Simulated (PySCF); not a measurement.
Species: C₆H₇N.
Structure used (GFN2-xTB), in Å, numbered top down from 1:
```
atom  x, y, z in Å
C1    -2.0741    0.1607    0.0214
C2    -0.5914   -0.0309   -0.0266
C3     0.2866    1.0158    0.2303
C4     1.6513    0.7844    0.1947
C5     2.0927   -0.4967   -0.0994
N6     1.2716   -1.5027   -0.3456
C7    -0.0277   -1.2720   -0.3098
H8    -2.5757   -0.5236   -0.6587
H9    -2.3408    1.1822   -0.2405
H10   -2.4402   -0.0366    1.0294
H11   -0.0982    2.0012    0.4551
H12    2.3548    1.5797    0.3890
H13    3.1477   -0.7336   -0.1424
H14   -0.6572   -2.1285   -0.5190
```

Probes without a nucleus sit at each ring's centroid and 1 Å off its mean plane on both sides; NICS is minus the shielding there, NICSzz its component along the normal. Level: GIAO PBE0/pcSseg-1 (PySCF, non-relativistic, gas phase) on the GFN2-xTB geometry, one conformer.

Ring bond lengths (Å), with Mayer bond orders in brackets: C2–C3 1.390 (1.40), C3–C4 1.385 (1.44), C4–C5 1.387 (1.40), C5–N6 1.322 (1.47), N6–C7 1.320 (1.49), C7–C2 1.392 (1.37).

What do the NICS probes read (ppm)?

| ring | type | NICS(0) | NICS(1), two faces | NICS(1)zz, two faces | rms pucker (Å) | centre to ring atoms, mean (Å) |
| --- | --- | --- | --- | --- | --- | --- |
| C2–C3–C4–C5–N6–C7 | 6-membered ring with N; formal bonds all aromatic | -7.4 | -11.3 / -11.2 | -28.6 / -28.4 | 0.00 | 1.37 |

What can be read from them?

- C2–C3–C4–C5–N6–C7: mean NICS(1)zz -28.5 ppm, shielded. For a flat ring without four-coordinate atoms the NICS criterion counts such a value as aromatic.

And the bond-length index? Use HOMA with the parameters of Krygowski (1993).

- C2–C3–C4–C5–N6–C7: HOMA 0.99; the largest term is that of N6–C7, α(R − Ropt)² = 0.02. The geometric and the magnetic index point the same way.

List the ring angles and the Hirshfeld charges of the ring atoms.

- C2–C3–C4–C5–N6–C7: C2 116.9° (+0.005 e), C3 119.5° (-0.039 e), C4 118.3° (-0.054 e), C5 123.0° (+0.009 e), N6 118.3° (-0.165 e), C7 124.0° (+0.009 e); sum 720.0° against 720° for a flat convex ring.

How shielded are the nuclei of the rings and their hydrogens (means over atoms taken as equivalent)?

| atoms | environment | σ isotropic (ppm) | principal values of the symmetric part, first atom (ppm) |
| --- | --- | --- | --- |
| C2 | substituted aromatic carbon | 49.1 | -59.0, 26.8, 179.4 |
| C3 | aromatic CH carbon | 45.2 | -65.0, 32.1, 168.5 |
| C4 | aromatic CH carbon | 58.8 | -55.2, 55.0, 176.8 |
| C5 | aromatic CH next to a ring nitrogen | 34.0 | -74.4, 27.9, 148.4 |
| N6 | pyridine-type nitrogen | -94.4 | -411.1, -176.0, 303.8 |
| C7 | aromatic CH next to a ring nitrogen | 30.9 | -75.3, 33.0, 135.0 |
| H11 | aromatic hydrogen | 24.00 | 20.7, 22.8, 28.5 |
| H12 | aromatic hydrogen | 24.37 | 21.8, 23.7, 27.7 |
| H13 | aromatic hydrogen | 22.92 | 19.1, 23.0, 26.7 |
| H14 | aromatic hydrogen | 22.86 | 18.7, 21.8, 28.1 |

On one thread of an x86-64 server, no GPU (shared host), this took 20 s wall. This is the whole shielding run at PBE0/pcSseg-1, SCF included.
